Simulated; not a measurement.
Species: Cf3+. Configuration: [Rn] 5f(up 5.5, down 3.5) (fractional occupations, a model configuration). Method: non-relativistic Kohn-Sham, PBE, spin-polarised, spherical densities, point nucleus; relativity is left out, which matters for an element this heavy; computed with a radial shooting solver on a logarithmic mesh with Libxc functionals.

Unscreened Slater integrals over Kohn-Sham orbitals (eV). They are taken over the spin-up orbitals.

integral,value
"F0(5f,5f)",23.753
"F2(5f,5f)",11.917
"F4(5f,5f)",7.8260
"F6(5f,5f)",5.7635
"F0(5f,6p)",16.954
"F2(5f,6p)",6.8310
"G2(5f,6p)",3.6578
"G4(5f,6p)",2.8230
"F0(5f,6s)",18.350
"G3(5f,6s)",4.0367
"F0(6p,6p)",14.506
"F2(6p,6p)",7.9862
"F0(6p,6s)",15.229
"G1(6p,6s)",10.529
"F0(6s,6s)",16.110

Derived for the open shells (J is the average intra-shell exchange parameter used in DFT+U). 5f: F4/F2 = 0.657, F6/F2 = 0.484, J = (286 F2 + 195 F4 + 250 F6)/6435 = 0.9907 eV.

Cost: the run behind this took 0.33 s (wall time) on one thread (processor not recorded).
